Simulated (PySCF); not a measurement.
The numbers are results of B3LYP-D3(BJ)/def2-TZVP // B3LYP-D3(BJ)/def2-SVP (PySCF), not measurements. Gas-phase values, no solvent. One relaxed conformer stands for a flexible species; it need not be the lowest. B3LYP has the VWN-RPA correlation part, as in Gaussian. Delta-SCF ions had no search for a lower state. 

Reference species (SMILES): `O=C[Si@@H]1C=CC(C(F)(F)F)=C1` (O–C–Si–C torsion 129°) (neutral, multiplicity 1).

The HOMO is -7.04 eV. The LUMO is -2.61 eV and the vertical ionisation energy (Delta-SCF) is 9.17 eV.

Changed species: `[SiH2]1C=C(C(C(F)(F)F)=C1)C=O` (O–C–C–C torsion 0°).

**Question.** Give the shifts of the HOMO, LUMO and vertical ionisation energy (Delta-SCF).

**Answer.** the HOMO drops by 0.47 eV, to -7.51 eV; the LUMO falls by 0.51 eV, to -3.12 eV; the vertical ionisation energy (Delta-SCF) rises by 0.33 eV, to 9.50 eV.
